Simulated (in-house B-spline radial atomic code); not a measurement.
Configurations of Bk VII (Bk6+), with energies counted from [Rn] 5f5. Level of theory: Dirac-Hartree-Fock, average of configuration, Fermi nucleus of rms radius 5.81532 fm; calculated with a B-spline radial code for spherical atoms. Energies include first-order Breit, QED and recoil terms.

Occupations are held fixed; configurations that lie above the ionisation limit could autoionise.

```
                 configuration  E - E(ref) (eV)  highest orbital  its <r> (bohr)
[Xe] 4f14 5d10 5f5 6s2 6p5 6d1           36.565            6d5/2            1.95
                  [Rn] 5f4 7d1           53.521            7d5/2           3.735
                  [Rn] 5f4 9s1           66.816            9s1/2           6.401
                  [Rn] 5f4 7g1           75.099            7g7/2           8.405
[Xe] 4f14 5d10 5f5 6s2 6p5 6g1           82.729            6g7/2           5.809
 [Xe] 4f14 5d9 5f5 6s2 6p6 7p1           171.17            7p3/2           3.039
```

Question: Order these further configurations by energy, lowest first.
A. [Rn] 5f4 7p1
B. [Rn] 5f4 6d1
C. [Xe] 4f14 5d10 5f5 6s2 6p5 7g1
D. [Rn] 5f4 9d1
E. [Xe] 4f14 5d9 5f5 6s2 6p6 8g1

Answer: B (22.756 eV), A (41.203 eV), D (72.926 eV), C (87.804 eV), E (208.51 eV).

Question: How far above the reference does [Xe] 4f14 5d9 5f5 6s2 6p6 10g1 lie?

Answer: 212.48 eV; its least bound orbital is 10g7/2 with <r> = 18.93 bohr.

Run times: 13 timed runs behind this took 1.8 to 2.4 s of wall time each (median 2 s), on one thread (processor not recorded).
